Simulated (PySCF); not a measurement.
Trends in electronic spectra. Method: TDDFT PBE0/def2-SVPD, vertical, gas phase, core orbitals frozen in the response in PySCF. Geometries: GFN2-xTB; one conformer of each isolated species. Triplets are in the Tamm–Dancoff approximation.

Question: Rank by computed lowest singlet excitation energy, lowest first.
A. `C1(=C(C)CC=CO1)C`
B. `C=CCC(=C)C(C)=O`
C. `N#CC/C(Cl)=C/Cl`
D. `C1CCOC(Cl)=C1`
E. `COC1=CCCC=C1`
F. `CC/C=C\C(=O)Cl`
G. `C=C(/C=C\C)C(C)=O`
H. `FC1(F)C(F)(F)C1(F)F`

Answer: B (3.66 eV), G (3.83 eV), F (4.31 eV), E (4.65 eV), A (5.03 eV), D (5.85 eV), C (5.99 eV), H (7.04 eV).

```tsv
SMILES	S1 (eV)	T1 (eV)	α (au)	HOMO (eV)	first f ≥ 0.01 (nm)	S1 mainly
C=CCC(=C)C(C)=O	3.66	3.17	86.7	-7.29	239	H→L (95%)
C=C(/C=C\C)C(C)=O	3.83	3.19	88.4	-7.11	260	H-1→L (81%)
CC/C=C\C(=O)Cl	4.31	3.45	81.3	-8.34	224	H-1→L (87%)
COC1=CCCC=C1	4.65	2.96	85.6	-5.90	267	H→L (98%)
CC1=C(C)OC=CC1	5.03	3.74	83.6	-5.82	246	H→L (99%)
ClC1=CCCCO1	5.85	4.19	75.0	-6.59	212	H→L (57%)
N#CC/C(Cl)=C/Cl	5.99	3.91	78.6	-7.84	200	H→L+1 (96%)
FC1(F)C(F)(F)C1(F)F	7.04	6.35	39.8	-9.81	121	H-1/H→L (99%)
```

H and L stand for HOMO and LUMO. A slash joins orbitals within 0.01 eV of each other, whose weights are summed (≥ marks a lower bound).

- `C=CCC(=C)C(C)=O`: Löwdin shares by element: HOMO oxygen 60%, carbon 29% or more; LUMO carbon 60% or more, oxygen 18% (atoms not listed hold the other 22%).
- `C=C(/C=C\C)C(C)=O`: Löwdin shares by element: HOMO carbon 75% or more (atoms not listed hold the other 25%); LUMO carbon 59% or more, oxygen 16% (atoms not listed hold the other 26%).
- `CC/C=C\C(=O)Cl`: Löwdin shares by element: HOMO (one of a set within 0.03 eV) carbon 63% or more, oxygen 11% (atoms not listed hold the other 26%); LUMO carbon 62% or more, oxygen 18% (atoms not listed hold the other 20%).
- `COC1=CCCC=C1`: Löwdin shares by element: HOMO carbon 59% or more, oxygen 11% (atoms not listed hold the other 31%); LUMO carbon 74% or more (atoms not listed hold the other 26%).
- `CC1=C(C)OC=CC1`: Löwdin shares by element: HOMO carbon 47% or more, oxygen 20% (atoms not listed hold the other 32%); LUMO carbon 67% or more (atoms not listed hold the other 33%).
- `ClC1=CCCCO1`: Löwdin shares by element: HOMO carbon 54% or more, oxygen 17%, chlorine 12% (atoms not listed hold the other 16%); LUMO carbon 42% or more, chlorine 10% (atoms not listed hold the other 48%).
- `N#CC/C(Cl)=C/Cl`: Löwdin shares by element: HOMO carbon 48% or more, chlorine 45%; LUMO carbon 59% or more, chlorine 20% (atoms not listed hold the other 22%).
- `FC1(F)C(F)(F)C1(F)F`: Löwdin shares by element: HOMO (one of a set within 0.03 eV) carbon 38% or more, fluorine 26% or more (atoms not listed hold the other 36%); LUMO carbon 46%, fluorine 9% or more (atoms not listed hold the other 45%).

Time and hardware: 8 timed runs behind this (TDDFT PBE0/def2-SVPD; inputs of 9 to 18 atoms) took 24 to 89 s of wall time each (median 55 s), on one thread of various Arm Neoverse and Intel Xeon processors (where recorded). Some hosts were shared with other jobs, which can slow a run.
